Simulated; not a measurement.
Ac6+, configuration [Hg] 6p3. Method: scalar-relativistic Kohn-Sham, PBE, spin-polarised, spherical densities, finite nucleus; open shells are filled with parallel spins first (spin-orbit coupling, left out, can overturn this in heavy ions); Fermi nuclear charge, rms radius 5.6697 fm; computed with a radial shooting solver on a logarithmic mesh with Libxc functionals.

Normalised radial functions P(r) = r R(r), r in bohr:

```
   r/bohr * 6s up, o 6s down, + 6p down (the largest magnitude, 0.955, reaches the edge; | marks zero, & curves that meet)
 0.000875                             + &
 0.001167                             + &
 0.001569                             + &
 0.002093                             +  &
 0.002813                             +  &
 0.003752                             +  &
 0.005045                             |+  &
 0.006729                             |+  &
 0.009047                             | +&
  0.01207                             | &
  0.01609                             &  +
  0.02164                           & |   +
  0.02886                        o*   |    +
   0.0388                       o*    |   +
  0.05175                         &   | +
  0.06958                           + |&
   0.0928                       +     |     &
   0.1248                       +     |      &
   0.1664                           + |&
   0.2237                    &        |     +
   0.2984                   o*        |        +
   0.4012                             |+ &
   0.5351                  +          |              &
   0.7194                +            |         &
   0.9595                  &          |+
     1.29  &                          |                   +
    1.721    &                        |                         +
    2.313                 &           |                 +
    3.085                          &  |      +
    4.148                             &+
    5.533                             &
```

6s up: eigenvalue -100.81 eV, 5 radial nodes at r = 0.0163, 0.0666, 0.171, 0.379, 0.833 bohr, <r> = 1.53 bohr, 90 % of the charge inside 2.14 bohr. 6s down: eigenvalue -98.015 eV, 5 radial nodes at r = 0.0163, 0.0666, 0.171, 0.379, 0.831 bohr, <r> = 1.52 bohr, 90 % of the charge inside 2.14 bohr. 6p down (empty): eigenvalue -74.522 eV, 4 radial nodes at r = 0.0622, 0.177, 0.410, 0.941 bohr, <r> = 1.78 bohr, 90 % of the charge inside 2.51 bohr.

The run behind this took 0.35 s (wall time) on one thread (processor not recorded).
